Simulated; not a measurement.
Reactions of CH₁₀AlBSi₂ (`[AlH2][SiH2]BC[SiH3]`).

Gas-phase electronic energies from the program, PBE0-D4/def2-TZVP geometries. CBS: MP2 limit from def2 TZ/QZ plus the TZ coupled-cluster correction, frozen cores. This one scheme is used for every species. Functionals use def2-TZVPP. def2 core potentials past Kr. For Sb, Se outer-core shells are correlated without core-valence functions, which leaves a few kJ/mol of doubt a bond. Scalar relativity is left out up to krypton. Each species was taken in one conformer, which may not be the lowest. Close contacts that the SMILES don't draw, and that count in the energies: O···B 1.68 Å in `BCO`.

```tsv
reaction	CCSD/CBS(def2) (kcal/mol)	ωB97M-V (kcal/mol)
`[AlH2][SiH2]BC[SiH3]` + `CC(C)S` → `CC(C)S[SiH3]` + `CB[SiH2][AlH2]`	-9.5	-9.2
`[AlH2][SiH2]BC[SiH3]` + `C[O][AlH2]` → `CB[SiH2][AlH2]` + `[AlH2][O]C[SiH3]`	7.7	7.5
`[AlH2][SiH2]BC[SiH3]` + `C[SeH]` → `C[Se][SiH3]` + `CB[SiH2][AlH2]`	-11.1	-10.1
`[AlH2][SiH2]BC[SiH3]` + `ClB[SeH]` → `[SiH3]B(Cl)[SeH]` + `CB[SiH2][AlH2]`	6.3	7.1
`[AlH2][SiH2]BC[SiH3]` + `[NH2][SbH2]` → `[SiH3][NH][SbH2]` + `CB[SiH2][AlH2]`	-10.7	-9.7
`[AlH2][SiH2]BC[SiH3]` + CH₃NH₂ → `NC[SiH2][AlH2]` + `BC[SiH3]`	3.5	3.1
`[AlH2][SiH2]BC[SiH3]` + H–F → `F[SiH2][AlH2]` + `BC[SiH3]`	-28.8	-28.9
`[AlH2][SiH2]BC[SiH3]` + `BCO` → `BCO[SiH2][AlH2]` + `BC[SiH3]`	-19.1	-17.1
`[AlH2][SiH2]BC[SiH3]` + `CB(C)O` → `CB(C)O[SiH3]` + `CB[SiH2][AlH2]`	-16.6	-15.4
`[AlH2][SiH2]BC[SiH3]` + HCl → `[AlH2][SiH2]Cl` + `BC[SiH3]`	-22.6	-22.5
```

Problem. Give the CCSD(T)/CBS values in the same order. (Estimate.)

Solution. The program gave: -9.5, 8.0, -10.8, 6.2, -10.0, 4.2, -27.0, -16.8, -15.6, -21.4 kcal/mol.

Largest T1 diagnostic: 0.014, for `[AlH2][SiH2]BC[SiH3]`.

Wall times of runs on species here (2 to 15 atoms): PBE0-D4/def2-TZVPP single point (23 runs), 0.15 to 7 s each on 2 to 4 threads, plus one NVIDIA H100 GPU for one of the runs; PBE0-D4/def2-TZVP vibrational analysis (18 runs), 1.2 s to 5.7 min each on 2 to 4 threads. They ran on various AMD EPYC, Arm Neoverse and Intel Xeon processors (where recorded). Some hosts and some GPUs were shared, so the times are rough. The program was a development build.
